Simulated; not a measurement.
Ideal-gas functions of C$_{3}$H$_{5}$B (`BC1=CC1`) at 400 K and 1 bar, from a frequency run at PBE0-D4/def2-TZVP.

Molar mass 51.88 g/mol, point group Cs (symmetry number 1), electronic degeneracy 1, moments of inertia 25.411, 55.006, 72.582 u Å². Harmonic wavenumbers (cm⁻¹, unscaled): 302, 311, 603, 762, 782, 841, 848, 912, 986, 1006, 1054, 1090, 1103, 1206, 1489, 1840, 2584, 2665, 3097, 3195, 3342.

Use S(trans) = R[1.5 ln M + 2.5 ln T − 1.1517]; rotational temperatures θ = 24.2544 K / I; S(rot) = R[ln(√π/σ · √(T³/θAθBθC)) + 1.5]; for each mode x = 1.438777 ν̃/T, S = R[x/(eˣ − 1) − ln(1 − e⁻ˣ)] and H = RT x/(eˣ − 1); 1 cm⁻¹ = 0.0119627 kJ/mol; R = 8.31446 J/(mol·K).

Problem. By hand: the entropy, in J/(mol·K).

Solution. Translation 164.2. Rotation: θ = 0.9545, 0.4409, 0.3342 K, giving 100.1. Vibration, mode by mode: 8.02, 7.80, 3.34, 2.13, 2.01, 1.70, 1.66, 1.38, 1.12, 1.06, 0.92, 0.83, 0.80, 0.59, 0.25, 0.08, 0.01, 0.01, 0.00, 0.00, 0.00, in all 33.7. Electronic 0.0. Sum 298.0 J/(mol·K).

Problem. By hand: H − E and G − E in kJ/mol, counted from the electronic energy.

Solution. Zero-point energy ½ × 30018 × 0.0119627 = 179.5; thermal vibration 9.0; translation, rotation and pV give 4 RT = 13.3. H − E = 201.8 kJ/mol, and G − E = 201.8 − 400 × 298.0/1000 = 82.6 kJ/mol.

Vibration gives 11 % of the entropy.

Wall times of runs on this molecule (9 atoms): PBE0-D4/def2-TZVP relaxation, 12 s; PBE0-D4/def2-TZVP vibrational analysis, 60 s. They ran on 2 threads of Intel Xeon Platinum 8581C. The hosts were shared with other jobs. The program was a development build.
